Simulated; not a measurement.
Energy difference R1 → P1, each structure at its B3LYP-D3(BJ)/def2-TZVP stationary point, reached from a drawn start; harmonic modes at that level show minima.
R1, BClH6OSi (SMILES BO.[SiH3]Cl) (charge 0, multiplicity 1):
| atom | x (Å) | y (Å) | z (Å) |
|---|---|---|---|
| Si | -0.6141 | 0.2885 | 1.8066 |
| Cl | 1.3655 | -0.3245 | 1.6017 |
| H | -1.4445 | -0.5691 | 0.9432 |
| H | -0.6991 | 1.7025 | 1.4034 |
| H | -0.9752 | 0.1181 | 3.2263 |
| O | 1.0520 | -1.0185 | -1.6564 |
| B | 0.2390 | -0.0296 | -2.0728 |
| H | 1.3031 | -0.9490 | -0.7243 |
| H | -0.1151 | 0.8306 | -1.3152 |
| H | -0.1116 | -0.0489 | -3.2125 |
P1, BClH6OSi (SMILES BCl.O[SiH3]) (charge 0, multiplicity 1):
| atom | x (Å) | y (Å) | z (Å) |
|---|---|---|---|
| Cl | -1.0167 | -1.4093 | 1.2282 |
| B | -1.3890 | -0.6033 | -0.3668 |
| H | -1.4996 | -1.3424 | -1.2903 |
| H | -2.0105 | 0.4059 | -0.2895 |
| Si | 1.1601 | 0.4418 | -0.2045 |
| O | 0.8663 | 1.1905 | 1.2094 |
| H | 1.7252 | 1.4385 | -1.1287 |
| H | -0.1396 | -0.0008 | -0.8986 |
| H | 1.9386 | -0.8051 | -0.1211 |
| H | 0.3653 | 0.6842 | 1.8618 |

P less R. No zero-point or thermal terms. One arrangement of each flexible species, with no search for the lowest. No counterpoise correction.

Frozen-core correlation throughout.

Run with Gaussian orbitals. No computed number here is a measurement.

Total energies in hartree:

| structure | PBE/def2-TZVPPD | r2SCAN/def2-TZVPPD | CCSD(T)/aug-cc-pV(T+d)Z |
|---|---|---|---|
| R1 | -853.033458 | -853.393908 | -852.402931 |
| P1 | -853.017432 | -853.379181 | -852.384580 |

Work out the reaction energy at each level in meV (1 hartree = 27211.38625 meV), and say how far PBE/def2-TZVPPD lies from CCSD(T)/aug-cc-pV(T+d)Z.


- PBE/def2-TZVPPD: (-853.017432) − (-853.033458) = 0.016026 hartree = 436.1 meV
- r2SCAN/def2-TZVPPD: (-853.379181) − (-853.393908) = 0.014727 hartree = 400.7 meV
- CCSD(T)/aug-cc-pV(T+d)Z: (-852.384580) − (-852.402931) = 0.018351 hartree = 499.4 meV
PBE/def2-TZVPPD less CCSD(T)/aug-cc-pV(T+d)Z: -63.3 meV. CCSD(T)/aug-cc-pV(T+d)Z is the level counted from, the highest shown, and no exact or measured value.
